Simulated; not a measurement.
All-electron atom: Ca III in [Ar] (the NIST ground configuration). Method: scalar-relativistic Kohn-Sham, BLYP, spin-polarised, spherical densities, finite nucleus; Fermi nuclear charge, rms radius 3.4776 fm; computed with a radial shooting solver on a logarithmic mesh with Libxc functionals.

Unscreened Slater integrals over Kohn-Sham orbitals (hartree). They are taken over the spin-up orbitals.

\begin{tabular}{lr}
integral & value \\ \hline
F0(3p,3p) & 0.71798 \\
F2(3p,3p) & 0.36014 \\
F0(3p,3s) & 0.74827 \\
G1(3p,3s) & 0.49664 \\
F0(3p,2p) & 0.97945 \\
F2(3p,2p) & 0.18110 \\
G0(3p,2p) & 0.071528 \\
G2(3p,2p) & 0.073245 \\
F0(3s,3s) & 0.78267 \\
F0(3s,2p) & 1.0421 \\
G1(3s,2p) & 0.082383 \\
F0(2p,2p) & 2.7927 \\
F2(2p,2p) & 1.3044 \\
\end{tabular}

The calculation behind this needed 0.2 s on one thread (processor not recorded).
